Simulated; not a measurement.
Values are calculated unless marked as measured or tabulated.
Es IV, 96 electrons, occupied as [Rn] 5f10 (the NIST ground configuration). Level of theory: Dirac Kohn-Sham, BLYP, spin-unpolarised, spherical densities, point nucleus; open shells are shared between the two j in proportion to 2j + 1; speed of light set to 171.295 atomic units (1.25 times the physical value, a model run) (a radial shooting solver on a logarithmic mesh with Libxc functionals).

Spin-orbit splittings of the eigenvalues, e(l+1/2) - e(l-1/2), with zeta = 2 splitting/(2l+1) and mean radii in bohr:

\begin{tabular}{lrrrrr}
shell & occ. & splitting (eV) & zeta (eV) & <r> j=l-1/2 & <r> j=l+1/2 \\ \hline
2p & 6 & 3012 & 2008 & 0.04552 & 0.05226 \\
3p & 6 & 701.8 & 467.9 & 0.1333 & 0.1452 \\
3d & 10 & 159.4 & 63.77 & 0.1249 & 0.1286 \\
4p & 6 & 188.9 & 125.9 & 0.3005 & 0.3231 \\
4d & 10 & 39.58 & 15.83 & 0.3169 & 0.3239 \\
4f & 14 & 11.39 & 3.254 & 0.3065 & 0.3099 \\
5p & 6 & 48.39 & 32.26 & 0.6351 & 0.6831 \\
5d & 10 & 8.505 & 3.402 & 0.7470 & 0.7644 \\
5f & 10 & 1.308 & 0.3738 & 1.052 & 1.071 \\
6p & 6 & 7.661 & 5.107 & 1.511 & 1.656 \\
6d & 0 & 0.6951 & 0.2780 & 2.298 & 2.361 \\
\end{tabular}

Timing: the run behind this took 0.23 s on one thread (processor not recorded).
